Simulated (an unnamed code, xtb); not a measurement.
One start relaxed at several levels (xtb for GFN2-xTB, else the unnamed code in def2-TZVP; the unnamed code runs restricted): C2H10Ge2 (intended: SMILES [CH3][GeH]([CH3])[GeH3]), flat 2D drawing taken as the geometry.

```xyz
14

C     -1.4349     0.3008     0.3574
Ge     0.5540    -0.0806    -0.1717
C      0.4704     1.4542    -1.5924
Ge     0.6375    -1.6154     1.2490
H     -1.6074     1.1327    -0.3558
H     -1.5194    -0.4819     1.1389
H     -2.4890     0.5029     0.6377
H      2.0265    -0.3629    -0.5634
H     -0.5812     1.7540    -1.4059
H      1.5244     1.2521    -1.8727
H      0.4260     2.2677    -2.3453
H      2.1103    -1.8978     0.8572
H     -0.8167    -1.4736     1.7661
H      0.6995    -2.7520     2.3010
```
Charge 0, spin multiplicity 1.

Bonds are judged by distance (1.2 times the sum of covalent radii, 1.32 for bridging hydrogen, 1.5 where pieces are held stiffly; atoms across a flat four-ring of two O, N, S or halogen bridges, and doubly bridged s-block atoms, are not joined).

```tsv
level	first stationary point	lowering from it (kcal/mol)	final structure	point group	C–Ge bonds (Å)	Ge–Ge bonds (Å)	C–H bonds (Å)	lowest mode (cm⁻¹)	rough cost (core-s, shared machine)
GFN2-xTB	minimum of the loosely bound pieces	0.0	complex of C2H8Ge2 + H2 (closest contact Ge···H 2.7 Å), [CH3][Ge]([CH3])=[GeH2].[H][H]	C1	2.030 to 2.031	2.516	1.088 to 1.089	22	-
B3LYP (VWN5)-D3(BJ)	very flat minimum (lowest mode 19 cm⁻¹; its symmetry is not resolved)	0.0	complex of CH6Ge2 + CH4 (closest contact H···H 2.8 Å), C.[CH3][GeH]=[GeH2]	C1	1.975	2.308	1.088 to 1.091	19	1000
```

The run left the plane of its flat start without a push: numerical noise or an electronic solution of lower symmetry broke it. Distances between the pieces and their soft modes are only loosely converged.
GFN2-xTB: Another start of this set ends 21.9 kcal/mol lower at this level (the intended structure, SMILES [CH3][GeH]([CH3])[GeH3]; Cs).
B3LYP (VWN5)-D3(BJ): Another start of this set ends 27.7 kcal/mol lower at this level (the intended structure, SMILES [CH3][GeH]([CH3])[GeH3]; Cs).
